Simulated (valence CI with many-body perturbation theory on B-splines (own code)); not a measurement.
**Questions on Ds XXXIX**

Calculated by valence CI with perturbative core correlation (CI+MBPT): four valence electrons over a frozen Dirac-Fock core [Xe] 4f14, a basis of 9 s, 9 p, 10 d, 8 f, 5 g, 3 h, 1 i functions for each j, with the one-electron correlation potential Σ1, the two-electron term Σ2, the three-electron term Σ3, Breit, model QED; selected CI, second order for the rest (own B-spline code, finite nucleus).

No measured spectrum was set against this ion. As an estimate, large intervals hold to a few tenths of a per cent, small ones and those within an open d or f shell to about a per cent. The list stops below the first excitations out of the core. Only levels of the ground parity were solved; by the run's estimate the other parity begins above the list, which can be wrong where configurations are misplaced.

Levels are named by their leading jj configuration (3d3/2^4 stands for four electrons in 3d with j = 3/2), which in mixed levels can hold well under half, so a name can repeat and another be missing.

Rates and lifetimes use the calculated energies. Strong lines usually hold to 10 to 20 %, long lifetimes can be off by a factor of two.

Problem. What is the ground level?

Solution. (5d3/2^4) J=0, composition 61 % 5d4 3P + 23 % 5d4 5D + 15 % 5d4 1S.

Problem. What is the ionisation energy?

Solution. 1371.4 eV; NIST lists 1369 ± 4 eV (theoretical).

Problem. How well does LS coupling describe the low levels?

Solution. Among the lowest 20 levels the leading LS term, summed over configurations, holds 49 % on average. For single configurations the figures are 49 % in LS and 99 % in jj coupling. Terms mix most in the J = 2 level at 304620 cm⁻¹, where the leading one holds 25 %.

Timing: the calculation behind this took 2.6 min of wall time on one thread of AMD EPYC 7B13 (Zen 3). The host was shared, so the time is rough.
